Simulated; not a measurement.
`CO[SiH2]CCl` + `[AlH2][CH2][AlH][GeH3]` → `[AlH2][CH2][SiH2]CCl` + `C[O][AlH][GeH3]`  (redistribution)

Program: an electronic-structure code. Geometries: PBE0-D4/def2-TZVP. ΔE: electronic, gas phase. CCSD(T)/CBS adds triple-zeta CCSD(T) − MP2 to the extrapolated MP2 energy (def2 sets, frozen cores). Functionals use def2-TZVPP. For Ge outer-core shells are correlated without core-valence functions, which leaves a few kJ/mol of doubt a bond. Scalar relativity is left out up to krypton. One conformer a species, not always the lowest.

```tsv
level	ΔE (kJ/mol)	difference from CCSD(T)/CBS
PBE-D4	-35.9	-3.7
r2SCAN-D4	-33.8	-1.6
ωB97X-V	-33.9	-1.7
ωB97M-V	-33.2	-1.0
B2PLYP	-34.4	-2.2
PBE0	-34.0	-1.8
HF/def2-TZVPP	-28.8	3.4
CCSD/def2-TZVPP	-33.0	-0.8
MP2/def2-QZVPP	-33.7	-1.5
MP2/CBS(def2)	-33.3	-1.1
CCSD(T)/CBS	-32.2	0
```

Largest T1 diagnostic among the species: 0.013.

In def2-TZVPP, CCSD(T) changes the Hartree–Fock value by −4.4 kJ/mol (the triples alone add −0.2 kJ/mol) and MP2 changes it by −5.5 kJ/mol.

CCSD(T)/CBS has its own doubt, a few kJ/mol and more with outer-core shells, so smaller differences from it don't rank the levels.

Wall times of runs on species here (11 to 13 atoms): PBE-D4/def2-TZVPP single point (4 runs), 2.6 to 9.6 s each; CCSD(T)/def2-TZVPP single point (4 runs), 3.1 to 9.6 min each. They ran on 4 threads of various AMD EPYC and Arm Neoverse processors. The hosts were shared, so the times are rough. The program was a development build.
